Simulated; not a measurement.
Two isomers of CH7FSi3: A = `F[SiH2]C1[SiH2][SiH2]1`, B = `F[SiH]1C[SiH2][SiH2]1`.

Program: an electronic-structure code. Geometries: PBE0-D4/def2-TZVP. ΔE: electronic, gas phase. CCSD(T)/CBS adds triple-zeta CCSD(T) − MP2 to the extrapolated MP2 energy (def2 sets, frozen cores). Functionals use def2-TZVPP. B3LYP here is the variant with VWN-RPA as its local correlation; programs differ in this. Each species was taken in one conformer, which may not be the lowest. Close contacts that the SMILES don't draw, and that count in the energies: H···Si 1.63 Å in `F[SiH2]C1[SiH2][SiH2]1`.

A:

```xyz
12

F     2.556   -0.937    0.944
Si    1.594    0.344    0.840
C    -0.153   -0.150    0.572
Si   -0.669   -0.765   -1.065
Si   -1.288    1.401    0.048
H     1.756    1.099    2.106
H     2.056    1.154   -0.316
H    -0.594   -0.716    1.394
H     0.359   -0.904   -2.121
H    -1.720   -1.799   -1.127
H    -1.312    0.645   -1.555
H    -2.584    0.629    0.281
```

B:

Z-matrix (Å, degrees):
```
Si
C 1 1.879
Si 1 2.851 2 41.3
F 1 1.608 2 109.4 3 87.9
Si 1 2.353 2 89.9 3 -23.8
H 1 1.488 2 115.9 3 -151.7
H 2 1.092 1 116.9 3 -125.8
H 2 1.097 1 107.8 3 112.4
H 3 1.488 1 104.6 2 104.7
H 3 1.488 1 145.0 2 -58.1
H 5 1.485 1 121.9 2 138.0
H 5 1.490 1 111.8 2 -88.6
```

Which isomer does CCSD(T)/CBS put lower? Give the gap. (Best estimate.)

The program gave: B, by 24.5 kcal/mol.

Give E(B) − E(A) in kcal/mol with B3LYP-D4, B2PLYP, B3LYP, PBE0-D4, HF/def2-TZVPP, PBE-D4, CCSD/def2-TZVPP. (Estimate.)

Computed: B3LYP-D4 -24.5, B2PLYP -24.4, B3LYP -24.9, PBE0-D4 -27.4, HF/def2-TZVPP -27.3, PBE-D4 -26.0, CCSD/def2-TZVPP -24.4. None reverses the order clearly.

Largest T1 diagnostic: 0.014.

From PBE to PBE0 (25 % exact exchange), in def2-TZVPP and without D4, E(B) − E(A) moves by −1.3 kcal/mol. In def2-TZVPP, CCSD(T) changes the Hartree–Fock value by +3.5 kcal/mol (the triples alone add +0.6 kcal/mol) and MP2 changes it by +4.0 kcal/mol.

Wall-clock times of runs on species here (12 atoms): PBE-D4/def2-TZVPP single point (2 runs), 2.8 to 3.2 s each; PBE0-D4/def2-TZVPP single point (2 runs), 3.7 to 4 s each; B3LYP-D4/def2-TZVPP single point (2 runs), 5.5 to 6.5 s each; PBE0-D4/def2-TZVP relaxation (2 runs), 31 to 33 s each; PBE0-D4/def2-TZVP vibrational analysis, 2.8 min; CCSD(T)/def2-TZVPP single point (2 runs), 2.5 to 3.8 min each. They ran on 4 threads of AMD EPYC 7B13 or Arm Neoverse V2. The hosts were shared, and the program was a development build.
